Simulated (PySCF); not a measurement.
Finite-field polarisability of Cl⁺ (chlorine, charge +1)

[Ne] 3s2 3p4, high-spin 3P determinant. All numbers are calculated (PySCF 2.14, scalar relativity by spin-free X2C-1e, in aug-cc-pVDZ-DK (5s4p2d, 27 functions)). Frozen: [Ne]. Energy changes in a uniform field (μhartree):

| axis | F (au) | HF | MP2 | CCSD | CCSD(T) |
| --- | --- | --- | --- | --- | --- |
| x | 0.0049 | -99.741 | -98.668 | -98.434 | -98.570 |
| x | 0.0098 | -398.988 | -394.702 | -393.766 | -394.308 |
| y | 0.0048 | -99.776 | -100.664 | -101.437 | -101.618 |
| y | 0.0096 | -399.173 | -402.735 | -405.828 | -406.554 |

By symmetry the remaining axis equals x.

(1) Derive α along x at CCSD(T) from the two fields.

(2) And the mean polarisability at each level?

A double-zeta set is small for polarisabilities.

Results:

(1) With ΔE = −αF²/2 − γF⁴/24, α = −(16 ΔE(F) − ΔE(2F))/(6F²) = 8.211 bohr³.

(2) The components xx, yy, zz at CCSD(T) are 8.211, 8.820, 8.211, the third axis being equal by symmetry to one of the two computed. Means: HF 8.426, MP2 8.392, CCSD 8.401, CCSD(T) 8.414 bohr³.
